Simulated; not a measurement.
Nd V, configuration [Kr] 4d10 4f2 5s2 5p5 6p1 (not the ground configuration). Method: Dirac Kohn-Sham, BLYP, spin-unpolarised, spherical densities, point nucleus; open shells fill j = l - 1/2 first; computed with a radial shooting solver on a logarithmic mesh with Libxc functionals.

Normalised radial functions P(r) = r R(r) (large component), r in bohr:

r	5s1/2	5p1/2	5p3/2
0.001763	0.0631	0.0050	0.0017
0.002053	0.0710	0.0060	0.0022
0.00239	0.0795	0.0073	0.0030
0.00276	0.0883	0.0089	0.0039
0.003213	0.0981	0.0109	0.0051
0.00374	0.1084	0.0134	0.0068
0.004319	0.1185	0.0164	0.0089
0.005029	0.1291	0.0204	0.0117
0.005807	0.1389	0.0250	0.0151
0.006761	0.1483	0.0310	0.0197
0.007871	0.1562	0.0384	0.0257
0.00909	0.1614	0.0471	0.0327
0.01058	0.1636	0.0581	0.0421
0.01232	0.1610	0.0715	0.0536
0.01423	0.1531	0.0864	0.0670
0.01656	0.1374	0.1047	0.0837
0.01928	0.1131	0.1255	0.1034
0.02227	0.0812	0.1473	0.1246
0.02592	0.0377	0.1715	0.1490
0.03018	-0.0150	0.1955	0.1744
0.03485	-0.0713	0.2160	0.1977
0.04057	-0.1335	0.2321	0.2185
0.04723	-0.1920	0.2385	0.2316
0.05455	-0.2361	0.2313	0.2326
0.06351	-0.2608	0.2049	0.2166
0.07393	-0.2528	0.1554	0.1783
0.08538	-0.2076	0.0857	0.1188
0.0994	-0.1180	-0.0095	0.0323
0.1148	0.0009	-0.1125	-0.0668
0.1336	0.1451	-0.2203	-0.1768
0.1556	0.2796	-0.3061	-0.2731
0.1797	0.3647	-0.3449	-0.3295
0.2092	0.3757	-0.3205	-0.3296
0.2435	0.2843	-0.2180	-0.2536
0.2812	0.1067	-0.0555	-0.1120
0.3274	-0.1408	0.1562	0.0886
0.3811	-0.3836	0.3592	0.2973
0.4402	-0.5358	0.4889	0.4492
0.5124	-0.5489	0.5094	0.5074
0.5965	-0.3826	0.3847	0.4261
0.6889	-0.0843	0.1448	0.2225
0.802	0.3052	-0.1869	-0.0866
0.9337	0.6727	-0.5255	-0.4244
1.078	0.9189	-0.7843	-0.7022
1.255	1.0214	-0.9392	-0.8917
1.461	0.9609	-0.9520	-0.9434
1.688	0.7923	-0.8479	-0.8703
1.965	0.5632	-0.6607	-0.7027
2.269	0.3569	-0.4624	-0.5088
2.642	0.1899	-0.2775	-0.3169
3.075	0.0852	-0.1430	-0.1701
3.552	0.0334	-0.0652	-0.0809
4.135	0.0101	-0.0236	-0.0307
4.813	0.0024	-0.0068	-0.0094
5.559	0.0005	-0.0017	-0.0024
6.471	0.0001	-0.0003	-0.0004
7.534	0.0000	0.0000	-0.0001
8.7	0.0000	0.0000	0.0000
10.13	0.0000	0.0000	0.0000

5s1/2: eigenvalue -88.122 eV, 4 radial nodes at r = 0.0290, 0.115, 0.301, 0.713 bohr, <r> = 1.38 bohr, 90 % of the charge inside 1.97 bohr. 5p1/2: eigenvalue -69.984 eV, 3 radial nodes at r = 0.0980, 0.293, 0.738 bohr, <r> = 1.51 bohr, 90 % of the charge inside 2.17 bohr. 5p3/2: eigenvalue -66.029 eV, 3 radial nodes at r = 0.104, 0.307, 0.771 bohr, <r> = 1.57 bohr, 90 % of the charge inside 2.26 bohr.

The run behind this took 0.23 s of wall time on one thread (processor not recorded).
